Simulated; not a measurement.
Lr3+, configuration [Rn] 5f14. Method: Dirac Kohn-Sham, LDA (Slater exchange, Perdew-Wang correlation), spin-unpolarised, spherical densities, finite nucleus; Fermi nuclear charge, rms radius 5.95 fm (estimated from 0.836 A^(1/3) + 0.57 fm); computed with a radial shooting solver on a logarithmic mesh with Libxc functionals.

Normalised radial functions P(r) = r R(r) (large component), r in bohr:

| r | 6p1/2 | 5f7/2 |
|---|---|---|
| 0.0006572 | 0.0158 | 0.0000 |
| 0.000759 | 0.0178 | 0.0000 |
| 0.0008766 | 0.0200 | 0.0000 |
| 0.00102 | 0.0227 | 0.0000 |
| 0.001179 | 0.0256 | 0.0000 |
| 0.001361 | 0.0288 | 0.0000 |
| 0.001584 | 0.0328 | 0.0000 |
| 0.00183 | 0.0371 | 0.0000 |
| 0.002113 | 0.0420 | 0.0000 |
| 0.002441 | 0.0476 | 0.0000 |
| 0.002841 | 0.0545 | 0.0000 |
| 0.003281 | 0.0620 | 0.0000 |
| 0.00379 | 0.0705 | 0.0000 |
| 0.004412 | 0.0808 | 0.0000 |
| 0.005095 | 0.0918 | 0.0000 |
| 0.005884 | 0.1042 | 0.0000 |
| 0.00685 | 0.1186 | 0.0001 |
| 0.007911 | 0.1334 | 0.0001 |
| 0.009136 | 0.1490 | 0.0002 |
| 0.01064 | 0.1657 | 0.0003 |
| 0.01228 | 0.1808 | 0.0005 |
| 0.01419 | 0.1940 | 0.0009 |
| 0.01651 | 0.2039 | 0.0015 |
| 0.01907 | 0.2071 | 0.0025 |
| 0.02203 | 0.2016 | 0.0041 |
| 0.02564 | 0.1833 | 0.0069 |
| 0.02961 | 0.1514 | 0.0111 |
| 0.0342 | 0.1034 | 0.0176 |
| 0.03982 | 0.0353 | 0.0281 |
| 0.04598 | -0.0425 | 0.0431 |
| 0.0531 | -0.1263 | 0.0648 |
| 0.06133 | -0.2047 | 0.0954 |
| 0.0714 | -0.2648 | 0.1395 |
| 0.08245 | -0.2823 | 0.1943 |
| 0.09523 | -0.2469 | 0.2620 |
| 0.1109 | -0.1457 | 0.3451 |
| 0.128 | 0.0011 | 0.4286 |
| 0.1479 | 0.1694 | 0.5065 |
| 0.1721 | 0.3217 | 0.5659 |
| 0.1988 | 0.3897 | 0.5818 |
| 0.2296 | 0.3445 | 0.5405 |
| 0.2673 | 0.1663 | 0.4209 |
| 0.3087 | -0.0888 | 0.2329 |
| 0.3565 | -0.3518 | -0.0166 |
| 0.415 | -0.5363 | -0.3181 |
| 0.4793 | -0.5445 | -0.6014 |
| 0.5535 | -0.3648 | -0.8416 |
| 0.6444 | -0.0140 | -1.0130 |
| 0.7442 | 0.3799 | -1.0816 |
| 0.8594 | 0.7317 | -1.0629 |
| 1 | 0.9737 | -0.9690 |
| 1.155 | 1.0477 | -0.8360 |
| 1.334 | 0.9837 | -0.6849 |
| 1.541 | 0.8242 | -0.5347 |
| 1.794 | 0.6098 | -0.3909 |
| 2.072 | 0.4110 | -0.2756 |
| 2.393 | 0.2475 | -0.1832 |
| 2.786 | 0.1266 | -0.1104 |
| 3.217 | 0.0581 | -0.0627 |
| 3.715 | 0.0227 | -0.0322 |
| 4.325 | 0.0069 | -0.0141 |
| 4.995 | 0.0018 | -0.0056 |

6p1/2: eigenvalue -70.420 eV, 4 radial nodes at r = 0.0426, 0.128, 0.294, 0.648 bohr, <r> = 1.30 bohr, 90 % of the charge inside 1.87 bohr. 5f7/2: eigenvalue -36.293 eV, 1 radial node at r = 0.353 bohr, <r> = 1.00 bohr, 90 % of the charge inside 1.59 bohr.

Timing: the run behind this took 0.31 s of wall time on one thread (processor not recorded).
